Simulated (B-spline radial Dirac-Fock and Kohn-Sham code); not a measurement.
# X-ray form factors of plutonium in several charge states

Calculated with a radial B-spline solver, using Dirac-Fock densities.

Configurations: Pu⁶⁺ [Xe] 4f14 5d10 5f3 6s2 6p5; Pu⁷⁺ [Xe] 4f14 5d10 5f3 6s2 6p4; Pu⁸⁺ [Xe] 4f14 5d10 5f3 6s2 6p3. The first column is f₀ of Pu⁶⁺, the others are differences from it.

```
s (Å⁻¹)    Pu⁶⁺  Δ Pu⁷⁺  Δ Pu⁸⁺
      0  88.000  -1.000  -2.000
    0.1  85.227  -0.766  -1.546
    0.2  78.359  -0.298  -0.627
    0.3  70.251  +0.026  +0.033
    0.4  62.844  +0.104  +0.209
    0.5  56.627  +0.054  +0.116
    0.7  46.878  -0.032  -0.064
    0.9  39.486  -0.016  -0.035
    1.1  33.759  +0.007  +0.013
    1.4  27.111  +0.007  +0.015
```
